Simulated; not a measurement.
Relaxation path of C6H4 (drawn as [CH]C(=C)C1=C=C1). Method: PBE-D3(BJ)/def2-TZVP, restricted.

SMILES: C1=CC=1C(=C)[CH]
```xyz
10

C     -0.4961     0.1250     0.3495
C     -0.6593     1.5419     0.7802
C     -1.5115    -0.7292     0.4549
C      0.7750    -0.2991    -0.2378
C      1.5527    -1.1885    -0.7750
C      2.1560    -0.0437    -0.6740
H     -0.9626     2.1648    -0.0872
H     -1.4096    -1.7568     0.1273
H     -2.4599    -0.4129     0.8717
H      3.0154     0.5983    -0.8094
```
Charge 0, spin multiplicity 1.

Energy above the end point at the optimiser's evaluations (trial steps that it rejected included):

(evaluation, kcal/mol): (1, 100.32); (3, 70.91); (6, 66.50); (8, 62.78); (10, 62.42); (12, 47.34); (15, 34.75); (17, 33.93); (19, 33.36); (21, 28.62); (24, 13.78); (26, 6.61); (28, 2.41); (30, 0.79); (33, 0.11); (35, 0.05); (37, 0.02); (39, 0.04); (42, 0.00); (44, 0.00)

Distances along the way (Å):

| evaluation | C1–C4 | C2–C4 |
|---|---|---|
| 1 | 1.46 | 2.55 |
| 9 | 1.46 | 1.62 |
| 18 | 1.58 | 1.37 |
| 26 | 2.25 | 1.43 |
| 35 | 2.40 | 1.44 |
| 44 | 2.40 | 1.44 |

Outcome: it rearranges (lost C1–C4; formed C2–C4), SMILES C=C=CC1=C[C]1 (allenylcyclopropenylidene, a closed-shell singlet carbene); minimum (Cs). Another start of this set ends 31.1 kcal/mol lower at this level (C#CC=C=C=C; Cs).
